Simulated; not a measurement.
Results of a calculation; reference values are marked as such.
Ac, 89 electrons, occupied as [Rn] 6d1 7s2. Code: a radial shooting solver on a logarithmic mesh with Libxc functionals. Model: Dirac Kohn-Sham, PBE, spin-unpolarised, spherical densities, point nucleus; open shells fill j = l - 1/2 first.

Radial electron density D(r) = 4 pi r^2 rho(r):

r (bohr)  D(r) (e/bohr)
0.001256          26.32
0.001743          39.69
0.0024            57.37
0.003305          79.34
0.004552          103.4
0.006268          124.4
0.008633          135.3
0.01198           131.7
0.0165            121.1
0.02273           123.4
0.0313            149.2
0.0431            170.8
0.05936           153.7
0.08174           137.7
0.1135            162.2
0.1563            141.1
0.2152            98.81
0.2963            115.8
0.4081            85.40
0.562             42.04
0.7802            31.99
1.074             17.56
1.48              9.185
2.038             5.172
2.806             2.110
3.864             1.006
5.364            0.4329
7.387           0.09085
10.17          0.007269
14.01         0.0001699

D(r) has 4 maxima, at r = 0.00935, 0.0441, 0.123, 0.308 bohr, and minima at 0.0189, 0.0779, 0.220 bohr, inside which lie 2.05, 10.93, 30.20 electrons.

The run behind this took 0.28 s (wall time) on one thread (processor not recorded).
